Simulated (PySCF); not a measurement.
Geometry (Å), atoms numbered from 1 in this order:
```xyz
20

C    -1.9881   -1.4180    0.5372
C    -2.0662    0.0720    0.7433
N    -1.2424    1.0094    0.5376
N     0.0210    0.9550    0.1034
C     0.5039    2.2597   -0.3074
C     0.5963   -0.1689   -0.5775
C     2.0905   -0.2814   -0.6431
C     1.3113   -1.2306    0.2102
H    -1.0475   -1.8222    0.8998
H    -2.8034   -1.8987    1.0722
H    -2.0855   -1.6698   -0.5191
H    -3.0070    0.4344    1.1425
H    -0.1555    3.0043    0.1305
H     1.5186    2.4233    0.0564
H     0.4976    2.3706   -1.3973
H     0.0470   -0.4903   -1.4626
H     2.5280   -0.6470   -1.5597
H     2.6862    0.4659   -0.1445
H     1.3700   -1.0977    1.2798
H     1.2199   -2.2594   -0.1047
```

[PySCF: structure optimised with GFN2-xTB; σ from GIAO-PBE0/pcSseg-1; non-relativistic Hamiltonian; equivalent nuclei averaged; gas phase; single conformer]

Q: Predict the 2D correlation tables (HSQC, COSY, HMBC).

A: 

HSQC (one-bond C–H):
```
                δH            δC
        6.14 (H12)    125.0 (C2)
3.17 (H13/H14/H15)     49.6 (C5)
        2.74 (H16)     35.4 (C6)
 2.20 (H9/H10/H11)     18.3 (C1)
    0.87 (H18/H19)  13.2 (C7/C8)
    0.72 (H17/H20)  13.2 (C7/C8)
```

COSY cross peaks (H two or three bonds apart, from the bond graph; peaks can be absent where the dihedral angle is near 90°):
```
            δH                 δH
    6.14 (H12)  2.20 (H9/H10/H11)
    2.74 (H16)     0.87 (H18/H19)
    2.74 (H16)     0.72 (H17/H20)
0.87 (H18/H19)     0.72 (H17/H20)
```

HMBC (two and three bonds, from the bond graph):
```
                δH                       δC
        6.14 (H12)                18.3 (C1)
3.17 (H13/H14/H15)                35.4 (C6)
        2.74 (H16)  49.6 (C5), 13.2 (C7/C8)
 2.20 (H9/H10/H11)               125.0 (C2)
    0.87 (H18/H19)  35.4 (C6), 13.2 (C7/C8)
    0.72 (H17/H20)  35.4 (C6), 13.2 (C7/C8)
```

Shifts are taken against calculated references (same method and geometry level): ¹H and ¹³C vs TMS.

Short H···H contacts in this conformer between protons four or more bonds apart (candidates for NOE cross peaks, intensity ∝ r⁻⁶): H14···H18 2.29 Å, H9···H20 2.52 Å, H9···H19 2.55 Å, H11···H16 2.61 Å.

Shifts are as computed. Against solution values, carbons near 30 ppm lie about +3 ppm off and those near 130 ppm about +5 ppm. Of 1211 compounds with measured shifts, 218 miss one by over three times the rms of a fit or turn the order of signals round; such compounds aren't used in these exercises.

The PBE0/pcSseg-1 NMR shielding run behind this (20 atoms in its input) needed 33 s of wall time on one thread of Arm Neoverse V1, with a peak memory of 0.87 GiB. The host was shared with other jobs, which can slow a run.
